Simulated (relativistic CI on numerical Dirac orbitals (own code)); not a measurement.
## Fr⁶⁴⁺: what numerical and physical settings do to a radial Dirac CI calculation

Reference input:

```
atom Fr  Z=87  charge=64  electrons=23
nucleus A=223  rms_radius_fm=5.6951
hamiltonian dirac-coulomb  breit=on  qed=on  c_scale=1
orbitals kli  potential=per-configuration
slater_scale 1
correlation none
mixing on
grid step=0.0125 r_max=2.1
scf mixing=0.4 start=green max_iterations=150 tolerance=2e-08 node_fill=0.05
configurations
  [Ar] 3d5
end
```

Computed lowest total energy -20106.03303 Ha, first excitation 1101915.0 cm⁻¹, 9 SCF steps. Runs with settings changed; * marks those that are bad on purpose:

| Changed | Outcome | Lowest level | ΔE (Ha) | First excitation (cm⁻¹) | SCF steps | Message |
| --- | --- | --- | --- | --- | --- | --- |
| SCF mixing 0.1 | converged | 3d5 2D_5/2 | -1.49e-08 | 1101915.0 | 11 |  |
| Slater scale 1.2, Breit term off, end of the grid at 1.47 bohr | converged | 3d5 2D_5/2 | -27.6 | 1098354.9 | 9 |  |
| grid step 0.006, QED terms off | converged | 3d5 2D_5/2 | -21.1 | 1098999.8 | 9 |  |
| Slater scale 1.2 | converged | 3d5 2D_5/2 | -0.0734 | 1074083.2 | 9 |  |
| node fill of the KLI weights 50 * | converged | 3d5 2D_5/2 | 0.0255 | 1108778.4 | 10 |  |
| end of the grid at 0.32 bohr * | not converged |  |  |  | 9 | orbital 2s not found |
